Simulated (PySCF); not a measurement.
Isomers of C6H8F3N.

All values: PBE0/pcSseg-1 (PySCF) at GFN2-xTB geometries, gas phase, one conformer each.

**Question.** Rank by the highest Hirshfeld charge on any atom, highest value first.
A. `[CH3:1][CH2:2][CH2:3][C@@H:4]1[N:5]=[C:6]1[C:7]([F:8])([F:9])[F:10]` with C1–C2–C3–C4 -178°, C2–C3–C4–N5 33°
B. `[CH3:1]/[N:2]=[CH:3]/[C@@H:4]1[CH2:5][C@:6]1([F:7])[CH:8]([F:9])[F:10]` with N2–C3–C4–C5 -151°, C5–C6–C8–F9 -1°
C. `[CH3:1][N:2]1[CH2:3][CH2:4][C:5]([CH:6]([F:7])[F:8])=[C:9]1[F:10]` with C4–C5–C6–F7 56°, C1–N2–C3–C4 -161°, N2–C3–C4–C5 12°, C3–C4–C5–C6 177°, C1–N2–C9–C5 156°
D. `[NH2:1][C@:2]12[CH2:3][C@:4]([C:5]([F:6])([F:7])[F:8])([CH2:9]1)[CH2:10]2` with H–N1–C2–C3 60° and -177°

**Answer.** A (+0.271 e), D (+0.256 e), B (+0.147 e), C (+0.134 e).

**Question.** Rank by the lowest IAO charge on any atom, highest value first.
A. `[CH3:1][N:2]1[CH2:3][CH2:4][C:5]([CH:6]([F:7])[F:8])=[C:9]1[F:10]` with C4–C5–C6–F7 56°, C1–N2–C3–C4 -161°, N2–C3–C4–C5 12°, C3–C4–C5–C6 177°, C1–N2–C9–C5 156°
B. `[NH2:1][C@:2]12[CH2:3][C@:4]([C:5]([F:6])([F:7])[F:8])([CH2:9]1)[CH2:10]2` with H–N1–C2–C3 60° and -177°
C. `[CH3:1][CH2:2][CH2:3][C@@H:4]1[N:5]=[C:6]1[C:7]([F:8])([F:9])[F:10]` with C1–C2–C3–C4 -178°, C2–C3–C4–N5 33°

**Answer.** A (-0.317 e), C (-0.415 e), B (-0.563 e).

All values together:

```
                      SMILES  μ (D)  HOMO (eV)  LUMO (eV)  lowest IAO charge (e)  highest IAO charge (e)  lowest Hirshfeld charge (e)  highest Hirshfeld charge (e)
           CN1CCC(C(F)F)=C1F   4.16      -5.92       0.57             -0.317 (F)              +0.434 (C)                   -0.125 (F)                    +0.134 (C)
 C/N=C/[C@@H]1C[C@]1(F)C(F)F   1.60      -7.25      -0.12             -0.304 (C)              +0.426 (C)                   -0.149 (N)                    +0.147 (C)
      CCC[C@@H]1N=C1C(F)(F)F   2.12      -8.22      -1.55             -0.415 (C)              +0.802 (C)                   -0.125 (N)                    +0.271 (C)
N[C@]12C[C@](C(F)(F)F)(C1)C2   3.25      -7.15       1.15             -0.563 (N)              +0.800 (C)                   -0.233 (N)                    +0.256 (C)
           FC(F)(F)C1=NCCCC1   3.93      -7.46      -0.71             -0.306 (C)              +0.795 (C)                   -0.144 (N)                    +0.252 (C)
```

Conformers: `[CH3:1][N:2]1[CH2:3][CH2:4][C:5]([CH:6]([F:7])[F:8])=[C:9]1[F:10]` with C4–C5–C6–F7 56°, C1–N2–C3–C4 -161°, N2–C3–C4–C5 12°, C3–C4–C5–C6 177°, C1–N2–C9–C5 156°; `[CH3:1]/[N:2]=[CH:3]/[C@@H:4]1[CH2:5][C@:6]1([F:7])[CH:8]([F:9])[F:10]` with N2–C3–C4–C5 -151°, C5–C6–C8–F9 -1°; `[CH3:1][CH2:2][CH2:3][C@@H:4]1[N:5]=[C:6]1[C:7]([F:8])([F:9])[F:10]` with C1–C2–C3–C4 -178°, C2–C3–C4–N5 33°; `[NH2:1][C@:2]12[CH2:3][C@:4]([C:5]([F:6])([F:7])[F:8])([CH2:9]1)[CH2:10]2` with H–N1–C2–C3 60° and -177°; `[F:1][C:2]([F:3])([F:4])[C:5]1=[N:6][CH2:7][CH2:8][CH2:9][CH2:10]1` with C5–N6–C7–C8 14°, N6–C7–C8–C9 -45°, C7–C8–C9–C10 60°, C8–C9–C10–C5 -45°.

Cost: 5 timed runs behind this (PBE0/pcSseg-1 NMR shielding; inputs of 18 atoms) needed 36 s to 2.3 min of wall time each (median 38 s), on one thread of Arm Neoverse V1 (where recorded). Some hosts were shared with other jobs, which can slow a run.
